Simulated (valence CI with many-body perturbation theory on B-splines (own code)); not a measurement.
# Cf¹⁷⁺: calculated level list

Method: configuration interaction combined with many-body perturbation theory (CI+MBPT): three valence electrons over a frozen Dirac-Fock core [Xe] 4f14 5d10, radial functions for each j: 7 s, 7 p, 7 d, 7 f, 4 g, 2 h, with the one-electron correlation potential Σ1, the two-electron term Σ2, the three-electron term Σ3, Breit, model QED; selected CI, second order for the rest, scaled by the run's own slope (own B-spline code, finite nucleus).

No measured levels were compared; by estimate terms of the open shell hold to a few per cent of their energy, and close levels can change places; configurations with another count of f electrons can be misplaced by thousands of cm⁻¹.

Levels 136 to 180 of 191, with energies above the lowest level, (5f5/2 6s^2) J=5/2. "Leading %" is the weight of the configuration and term that name the level; weights of strongly mixed levels are sums over their largest components and can fall short. In the jj column 3d3/2^4 stands for four electrons in 3d with j = 3/2. Lifetimes count E1, E2, E3, M1 and M2 decay at the calculated energies, and are blank where another channel may lead or the interval is too uncertain; long ones can be off by a factor of two.

| No. | Configuration | Term | J | E (eV) | Leading % | Lifetime | Second component | Leading jj |
| --- | --- | --- | --- | --- | --- | --- | --- | --- |
| 136 | 5f²6p | ²H° | 11/2 | 83.918 | 46 | 20.3 ps | 17 % 5f²6p ⁴H° | 5f5/2 5f7/2 6p3/2 (86 %) |
| 137 | 5f²6p | ⁴I° | 13/2 | 84.405 | 65 | 19.8 ps | 24 % 5f²6p ⁴H° | 5f5/2 5f7/2 6p3/2 (90 %) |
| 138 | 5f6p² | ²G° | 7/2 | 84.765 | 32 | 18.6 ps | 19 % 5f²6p ⁴G° | 5f5/2 6p1/2 6p3/2 (47 %) |
| 139 | 5f²6p | ⁴D° | 3/2 | 84.808 | 56 | 19.3 ps | 32 % 5f²6p ²D° | 5f5/2 5f7/2 6p3/2 (91 %) |
| 140 | 5f²6p | ⁴G° | 7/2 | 84.960 | 35 | 19.7 ps | 29 % 5f²6p ⁴F° | 5f5/2 5f7/2 6p3/2 (95 %) |
| 141 | 5f²6p | ²F° | 5/2 | 85.062 | 22 | 18.7 ps | 22 % 5f²6p ²D° | 5f5/2 5f7/2 6p3/2 (81 %) |
| 142 | 5f²6p | ²I° | 11/2 | 85.067 | 43 | 20.1 ps | 32 % 5f²6p ⁴G° | 5f5/2 5f7/2 6p3/2 (74 %) |
| 143 | 5f²6p | ⁴G° | 9/2 | 85.210 | 32 | 19.5 ps | 22 % 5f²6p ⁴F° | 5f5/2 5f7/2 6p3/2 (94 %) |
| 144 | 5f²6p | ²G° | 7/2 | 85.321 | 32 | 20.0 ps | 12 % 5f²6p ⁴D° | 5f5/2 5f7/2 6p3/2 (73 %) |
| 145 | 5f6p² | ⁴G° | 5/2 | 85.508 | 39 | 15.5 ps | 30 % 5f6p² ²D° | 5f5/2 6p1/2 6p3/2 (82 %) |
| 146 | 5f²6p | ²G° | 9/2 | 85.709 | 55 | 20.4 ps | 24 % 5f²6p ⁴G° | 5f5/2 5f7/2 6p3/2 (90 %) |
| 147 | 5f²6p | ²F° | 5/2 | 85.832 | 55 | 19.9 ps | 12 % 5f²6p ⁴D° | 5f5/2 5f7/2 6p3/2 (72 %) |
| 148 | 5f²6p | ⁴I° | 15/2 | 86.071 | 92 | 20.0 ps | 8 % 5f²6p ²K° | 5f7/2^2 6p3/2 (61 %) |
| 149 | 5f²6p | ²S° | 1/2 | 86.178 | 29 | 19.6 ps | 23 % 5f²6p ²P° | 5f5/2 5f7/2 6p3/2 (91 %) |
| 150 | 5f²6p | ⁴S° | 3/2 | 86.232 | 30 | 18.7 ps | 22 % 5f²6p ⁴P° | 5f5/2 5f7/2 6p3/2 (41 %) |
| 151 | 5f6p² | ²H° | 9/2 | 86.313 | 24 | 20.1 ps | 17 % 5f6p² ⁴G° | 5f5/2 6p1/2 6p3/2 (51 %) |
| 152 | 5f6p² | ⁴F° | 3/2 | 86.366 | 48 | 15.2 ps | 20 % 5f6p² ⁴D° | 5f5/2 6p1/2 6p3/2 (87 %) |
| 153 | 5f²6p | ²H° | 11/2 | 86.373 | 41 | 19.7 ps | 34 % 5f²6p ⁴G° | 5f5/2 5f7/2 6p3/2 (73 %) |
| 154 | 5f6p² | ⁴G° | 7/2 | 86.489 | 21 | 17.9 ps | 18 % 5f²6p ⁴F° | 5f5/2 5f7/2 6p3/2 (55 %) |
| 155 | 5f²6p | ²I° | 13/2 | 86.676 | 62 | 20.1 ps | 24 % 5f²6p ⁴H° | 5f5/2 5f7/2 6p3/2 (78 %) |
| 156 | 5f6p² | ²F° | 5/2 | 86.835 | 41 | 23.9 ps | 16 % 5f²6p ²D° | 5f5/2 6p1/2 6p3/2 (61 %) |
| 157 | 5f²6p | ⁴D° | 7/2 | 86.989 | 29 | 19.9 ps | 12 % 5f6p² ²F° | 5f5/2 5f7/2 6p3/2 (56 %) |
| 158 | 6s6p² | ⁴P | 5/2 | 86.992 | 43 | 11.2 ps | 38 % 6s6p² ²D | 6s 6p3/2^2 (79 %) |
| 159 | 5f²6p | ⁴F° | 9/2 | 87.258 | 26 | 21.0 ps | 26 % 5f²6p ²G° | 5f7/2^2 6p3/2 (76 %) |
| 160 | 5f²6p | ²I° | 13/2 | 87.560 | 57 | 20.1 ps | 23 % 5f²6p ²K° | 5f7/2^2 6p3/2 (70 %) |
| 161 | 5f6p² | ²D° | 3/2 | 87.576 | 34 | 20.9 ps | 20 % 5f²6p ²D° | 5f5/2 6p1/2 6p3/2 (58 %) |
| 162 | 5f²6p | ²H° | 11/2 | 87.735 | 44 | 20.2 ps | 41 % 5f²6p ⁴G° | 5f7/2^2 6p3/2 (89 %) |
| 163 | 5f6p² | ⁴D° | 7/2 | 87.774 | 26 | 19.4 ps | 12 % 5f²6p ⁴D° | 5f5/2 6p1/2 6p3/2 (40 %) |
| 164 | 5f²6p | ²F° | 5/2 | 87.796 | 40 | 20.0 ps | 24 % 5f²6p ²D° | 5f7/2^2 6p3/2 (80 %) |
| 165 | 5f6p² | ²P° | 1/2 | 87.858 | 22 | 19.6 ps | 21 % 5f²6p ⁴P° | 5f5/2 6p1/2 6p3/2 (35 %) |
| 166 | 5f²6p | ²P° | 3/2 | 88.066 | 39 | 19.4 ps | 26 % 5f²6p ²D° | 5f5/2 5f7/2 6p3/2 (42 %) |
| 167 | 5f²6p | ⁴D° | 5/2 | 88.105 | 27 | 18.6 ps | 22 % 5f²6p ⁴P° | 5f5/2 5f7/2 6p3/2 (60 %) |
| 168 | 5f²6p | ²H° | 11/2 | 88.413 | 43 | 19.3 ps | 30 % 5f²6p ²I° | 5f7/2^2 6p3/2 (59 %) |
| 169 | 5f²6p | ²G° | 9/2 | 88.448 | 18 | 19.8 ps | 17 % 5f²6p ⁴F° | 5f7/2^2 6p3/2 (45 %) |
| 170 | 5f²6p | ²F° | 7/2 | 88.757 | 44 | 20.1 ps | 16 % 5f²6p ⁴D° | 5f7/2^2 6p3/2 (52 %) |
| 171 | 5f²6p | ²D° | 3/2 | 88.857 | 28 | 22.7 ps | 10 % 5f²6p ⁴S° | 5f5/2 5f7/2 6p3/2 (38 %) |
| 172 | 5f²6p | ²D° | 5/2 | 88.876 | 42 | 22.4 ps | 10 % 5f6p² ²F° | 5f5/2 5f7/2 6p3/2 (65 %) |
| 173 | 5f6p² | ⁴F° | 9/2 | 89.116 | 31 | 16.6 ps | 27 % 5f6p² ⁴G° | 5f7/2 6p1/2 6p3/2 (77 %) |
| 174 | 5f²6p | ⁴P° | 5/2 | 89.266 | 24 | 18.8 ps | 22 % 5f6p² ⁴D° | 5f7/2 6p1/2 6p3/2 (47 %) |
| 175 | 5f6p² | ²G° | 7/2 | 89.307 | 29 | 16.5 ps | 21 % 5f6p² ⁴D° | 5f7/2 6p1/2 6p3/2 (60 %) |
| 176 | 5f²6p | ²K° | 15/2 | 89.434 | 91 | 20.4 ps | 8 % 5f²6p ⁴I° | 5f5/2 5f7/2 6p3/2 (61 %) |
| 177 | 5f²6p | ²P° | 1/2 | 89.762 | 43 | 21.5 ps | 24 % 5f6p² ²P° | 5f7/2^2 6p3/2 (46 %) |
| 178 | 5f6p² | ²F° | 7/2 | 89.826 | 32 | 21.2 ps | 23 % 5f²6p ⁴D° | 5f7/2^2 6p3/2 (43 %) |
| 179 | 5f²6p | ²H° | 9/2 | 90.014 | 49 | 21.9 ps | 28 % 5f6p² ²G° | 5f5/2 5f7/2 6p3/2 (54 %) |
| 180 | 5f6p² | ²P° | 3/2 | 90.293 | 29 | 18.9 ps | 15 % 5f6p² ²D° | 5f7/2 6p1/2 6p3/2 (57 %) |

Where two levels of one J and parity lie close, their mixing, g and order are uncertain.

Time and hardware: the run behind this took 95 s of wall time on one thread of Intel Xeon at 2.3 GHz. The host was shared with other jobs, which can slow a run.
